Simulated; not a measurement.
Relaxation of C₃H₆BFTe (12 atoms, charge 0, multiplicity 1), to a largest force component of 0.015 eV/Å in at most 40 steps.

Computed with RKS B3LYP/def2-SVP.

```xyz
12
Properties=species:S:1:pos:R:3
C -1.704 -1.327 0.525
C -1.821 0.044 0.570
Te -1.230 1.232 -1.089
B 0.940 1.264 -0.282
C 1.867 0.070 -0.660
F 1.285 2.333 0.604
H -2.043 -1.878 1.364
H -1.342 -1.759 -0.385
H -2.183 0.552 1.509
H 2.015 0.046 -1.718
H 2.832 0.247 -0.123
H 1.459 -0.880 -0.282
```

Problem. Where does it end, and by what steps?

Solution. It did not converge within its limit. After 39 steps the energy has fallen by 0.914 eV; F6 moved furthest, 1.91 Å.

```csv
step,energy less start (eV),largest force component (eV/Å),accepted
0,0.0000,3.661,yes
2,-0.2491,3.168,yes
4,-0.4902,0.160,yes
6,-0.5144,0.241,yes
8,-0.5777,0.720,yes
10,-0.7105,0.628,yes
12,-0.8300,0.220,yes
14,-0.8722,0.314,yes
16,-0.8892,0.071,yes
18,-0.8900,0.030,yes
20,-0.8909,0.049,yes
22,-0.8926,0.125,yes
24,-0.8987,0.117,yes
26,-0.9000,0.130,yes
28,-0.9038,0.277,no
30,-0.9066,0.104,yes
32,-0.9097,0.120,yes
34,-0.9121,0.073,yes
36,-0.8766,1.072,no
38,-0.9143,0.046,yes
39,-0.9140,0.135,no
```

```xyz
12
Properties=species:S:1:pos:R:3
C -2.333 -1.360 0.297
C -1.398 -0.441 0.555
Te -1.197 1.378 -0.553
B 0.985 1.411 -0.667
C 1.971 0.327 -0.115
F 1.481 2.479 -1.293
H -2.435 -2.245 0.934
H -3.027 -1.279 -0.548
H -0.721 -0.543 1.411
H 2.575 -0.058 -0.957
H 2.683 0.803 0.584
H 1.494 -0.525 0.386
```

The run took 2.7 min on 2 threads of Intel(R) Xeon(R) Platinum 8488C (Sapphire Rapids), on a shared host, peak memory 0.37 GiB.
